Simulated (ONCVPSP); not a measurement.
**Building the ONCV potential for curium (Cm) (PBE, scalar-relativistic).**

curium, optimised norm-conserving Vanderbilt (ONCV), made with ONCVPSP 4.0.1 (PBE, scalar-relativistic). Core [Xe] 4f14 5d10, reference 5f7 6s2 6p6 6d1 7s2. Waves: 6s+7s: rc 1.75 bohr, ncon 4, nbas 6, qcut 5.6 1/bohr, 2 projectors; 6p: rc 1.95 bohr, ncon 4, nbas 9, qcut 4.5 1/bohr, 1 projector; 6d: rc 2.60 bohr, ncon 4, nbas 7, qcut 3.8 1/bohr, 2 projectors, debl 1 Ha; 5f: rc 1.60 bohr, ncon 3, nbas 8, qcut 11.1 1/bohr, local. Local part: the f channel. Core correction: Teter function fitted to the true core (icmod 2), fcfact 0.65.

(1) Does the generator finish with these settings?

Answers

(1) No. ONCVPSP 4.0.1 stopped with "test_data: must have ncon+3 <= nbas <= ncon+5, l= 0": the input breaks a rule of the program on the basis size: nbas must lie between ncon + 3 and ncon + 5.

Time and hardware: the ONCVPSP run behind this lasted 0.01 s of wall time on one thread (processor not recorded).
